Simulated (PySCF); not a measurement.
Compound: C5H2BrClO2.
Atom-mapped SMILES: `[O:1]=[C:2]([Br:3])[c:4]1[cH:5][cH:6][c:7]([Cl:8])[o:9]1` (hydrogens: H10 on C5; H11 on C6)

Cartesian coordinates in Å at the PBE0-D3(BJ)/def2-SVP level; atoms count from 1:
```xyz
11
C5H2BrClO2 angstrom
O      2.8021   -0.7687    0.1877
C      2.0595    0.1476    0.0377
Br     2.7238    1.9649   -0.1961
C      0.6117    0.0369    0.0103
C     -0.1669   -1.0879    0.1453
C     -1.5129   -0.6586    0.0457
C     -1.4397    0.6997   -0.1430
Cl    -2.6495    1.8621   -0.3395
O     -0.1777    1.1262   -0.1645
H      0.2097   -2.0967    0.2984
H     -2.4208   -1.2526    0.1024
```

Computed with PySCF at PBE0/pcSseg-1 and CAM-B3LYP/def2-SVPD, non-relativistic, on one gas-phase PBE0-D3(BJ)/def2-SVP geometry that isn't relaxed in the solvent. The solvent is an IEF-PCM continuum (cavity from Bondi-type radii × 1.2). Specific hydrogen bonds and non-electrostatic terms are outside this model. Spin–orbit coupling is left out although an atom past zinc is present.

Gas phase at PBE0/pcSseg-1: HOMO -7.56 eV, LUMO -2.36 eV, dipole 3.76 D.

Problem. What does the continuum do to the energy, the frontier levels and the dipole at PBE0/pcSseg-1 in cyclohexane and chloroform?

Solution. 
```
    solvent      ε  E(solvent) − E(gas) (kcal/mol)  polarisation term (kcal/mol)  distortion of the solute (kcal/mol)  HOMO (eV)  LUMO (eV)  dipole (D)
cyclohexane  2.017                           -1.94                         -2.08                                 0.14      -7.46      -2.32        4.23
 chloroform  4.711                           -3.50                         -3.96                                 0.46      -7.40      -2.30        4.62
```

The first energy column is the sum of the next two and covers electrostatics alone. From cyclohexane to chloroform the lowering changes by a factor 1.81, Onsager's factor (ε − 1)/(2ε + 1) by 1.76 and ε itself by 2.3.

Problem. Which radius a makes the point-dipole formula ΔE = −[(ε − 1)/(2ε + 1)]·μ²/a³ give the value in chloroform, with the gas-phase dipole?

Solution. μ = 1.479 au and |ΔE| = 0.00558 Eh give a = 2.74 Å; the farthest nucleus lies 3.36 Å from the centroid of the nuclei, so such a sphere wouldn't even hold the nuclei. The formula assumes a rigid point dipole at the centre of a sphere.

Problem. Give the dipole vector in the frame of the coordinates (D, pointing from negative to positive charge), gas and chloroform.

Solution. Gas (-3.58, -1.15, 0.06), solvent (-4.38, -1.48, 0.08). Its length changes by +23 % and its direction by less than 1°.

Problem. Which Mulliken charges (PBE0/pcSseg-1) respond most in chloroform (means over atoms taken as equivalent)?

Solution. 
```json
{"atoms": "O1", "environment": "carbonyl oxygen", "gas (e)": "-0.297", "solvent (e)": "-0.325", "change": "-0.028"}
{"atoms": "Br3", "environment": "bromine bonded to C", "gas (e)": "-0.135", "solvent (e)": "-0.150", "change": "-0.015"}
{"atoms": "H11", "environment": "aromatic hydrogen", "gas (e)": "+0.114", "solvent (e)": "+0.129", "change": "+0.015"}
{"atoms": "H10", "environment": "aromatic hydrogen", "gas (e)": "+0.117", "solvent (e)": "+0.129", "change": "+0.012"}
{"atoms": "O9", "environment": "furan-type oxygen", "gas (e)": "-0.351", "solvent (e)": "-0.362", "change": "-0.011"}
{"atoms": "C2", "environment": "acyl halide carbon", "gas (e)": "+0.281", "solvent (e)": "+0.289", "change": "+0.008"}
{"atoms": "C6", "environment": "aromatic CH carbon", "gas (e)": "-0.082", "solvent (e)": "-0.074", "change": "+0.008"}
{"atoms": "C5", "environment": "aromatic CH carbon", "gas (e)": "-0.058", "solvent (e)": "-0.052", "change": "+0.006"}
```

Problem. How do the nuclear quadrupole coupling constants eQVzz/h respond in chloroform?

Solution. 
```
    nucleus  Q (barn)  gas (MHz)  solvent (MHz)  η gas  η solvent
  17O at O1   -0.0256       8.60           8.38   0.30       0.23
79Br at Br3     0.313     501.38         493.69   0.24       0.22
35Cl at Cl8   -0.0817     -79.42         -79.26   0.09       0.09
  17O at O9   -0.0256      -9.07          -9.11   0.08       0.10
```

Gas phase at CAM-B3LYP/def2-SVPD: HOMO -8.75 eV, LUMO -1.38 eV, dipole 3.72 D.

Problem. What does the continuum do to the energy, the frontier levels and the dipole at CAM-B3LYP/def2-SVPD in chloroform?

Solution. 
| solvent | ε | E(solvent) − E(gas) (kcal/mol) | polarisation term (kcal/mol) | distortion of the solute (kcal/mol) | HOMO (eV) | LUMO (eV) | dipole (D) |
| --- | --- | --- | --- | --- | --- | --- | --- |
| chloroform | 4.711 | -3.56 | -4.07 | 0.51 | -8.57 | -1.31 | 4.62 |

Problem. How does the static polarisability (CAM-B3LYP/def2-SVPD, frozen core, with the continuum's full static response) change?

Solution. 
| medium | isotropic (au) | principal values (au) | ⟨r²⟩ of the electrons (bohr²) |
| --- | --- | --- | --- |
| gas | 104.5 | 61.5, 111.5, 140.5 | 2293.4 |
| chloroform | 132.8 | 76.1, 143.0, 179.2 | 2293.1 |

The isotropic value in chloroform is 1.27 times the gas-phase one; no cavity-field correction is applied. ⟨r²⟩ is taken about the centre of nuclear charge.

The run took 31 s on one thread, Arm Neoverse V2 (aarch64), shared host with 96 logical CPUs at a one-minute load of 65, and the process peaked at 1.0 GiB of memory. This is the whole shielding run at PBE0/pcSseg-1 in chloroform, SCF included.
